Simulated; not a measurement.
Program: an electronic-structure code. Geometries: PBE0-D4/def2-TZVP. ΔE: electronic, gas phase. CCSD(T)/CBS adds triple-zeta CCSD(T) − MP2 to the extrapolated MP2 energy (def2 sets, frozen cores). DFT in def2-TZVPP. For Ge outer-core shells are correlated without core-valence functions, which leaves a few kJ/mol of doubt a bond. Scalar relativity is left out up to krypton. One conformer a species, not always the lowest.

Reaction (cleavage of the Si–Ge bond): `N[SiH2][GeH2][SH]` + `CCO` → `CCO[SiH2]N` + `[SH][GeH3]`

Question: Is it downhill or uphill in electronic energy at CCSD(T)/CBS, and by how much? (Estimate.)

Answer: The calculation gave: Downhill: ΔE = -23.3 kcal/mol.

Question: What do these levels give: PBE-D4, r2SCAN-D4, PBE0-D4, ωB97X-V, ωB97M-V, r2SCAN, PBE0, HF/def2-TZVPP, SCS-MP2/def2-TZVPP, CCSD/def2-TZVPP, SCS-MP2/def2-QZVPP, MP2/CBS(def2)? (An estimate is asked.)

Answer: the program gave: PBE-D4 -18.8, r2SCAN-D4 -22.8, PBE0-D4 -20.2, ωB97X-V -23.7, ωB97M-V -24.2, r2SCAN -22.8, PBE0 -20.4, HF/def2-TZVPP -28.4, SCS-MP2/def2-TZVPP -25.5, CCSD/def2-TZVPP -24.2, SCS-MP2/def2-QZVPP -25.5, MP2/CBS(def2) -24.2 kcal/mol.

Largest T1 diagnostic among the species: 0.011.

In def2-TZVPP, CCSD(T) changes the Hartree–Fock value by +4.6 kcal/mol (the triples alone add +0.5 kcal/mol) and MP2 changes it by +3.7 kcal/mol. From PBE to PBE0 (25 % exact exchange), in def2-TZVPP and without D4, ΔE moves by −1.4 kcal/mol.

Wall times of runs on species here (6 to 14 atoms): PBE-D4/def2-TZVPP single point (4 runs), 1.5 to 3.5 s each; B97M-V/def2-TZVPP single point (3 runs), 4 to 5.5 s each; MP2/def2-QZVPP single point (4 runs), 7.5 to 46 s each; PBE0-D4/def2-TZVP vibrational analysis (3 runs), 33 to 90 s each. They ran on 2 to 4 threads of Arm Neoverse V1 or Intel Xeon 6975P-C (where recorded). Some hosts were shared with other jobs. The program was a development build.
